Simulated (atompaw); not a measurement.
Building the PAW (atompaw) potential for Th (PBEsol, scalar-relativistic).

```json
{
  "Element": "Th",
  "Generator": "atompaw 4.2.0.5",
  "Type": "PAW",
  "Functional": "PBEsol",
  "Relativity": "scalar-relativistic",
  "Frozen core": "[Rn]",
  "Valence charge": "4",
  "Reference configuration": "5f0 6d3 7s1 7p0",
  "Partial waves": "7s (bound): rc 3.00 bohr; 7s channel at 4.1 Ry: rc 3.00 bohr; 7p (bound, empty): rc 3.00 bohr; 7p channel at 0.7 Ry: rc 3.00 bohr; 6d (bound): rc 2.40 bohr; 6d channel at 2.85 Ry: rc 2.40 bohr; 5f (bound, empty): rc 2.15 bohr; 5f channel at 4.6 Ry: rc 2.15 bohr",
  "Local potential": "bessel scheme, radius 2.40 bohr",
  "Core correction": "smooth core density matched at 2.05 bohr",
  "Augmentation charge": "sinc compensation charge, radius 2.60 bohr; PAW radius 3.00 bohr; waves and projectors: custom rrkj gramschmidtortho"
}
```

Question: Is a potential produced?

Answer: No. atompaw 4.2.0.5 stopped with "atompaw: The overlap operator has at least one negative eigenvalue!": the overlap operator built from these waves and projectors is not positive definite.

The atompaw run behind this lasted 10 s of wall time on one thread (processor not recorded).
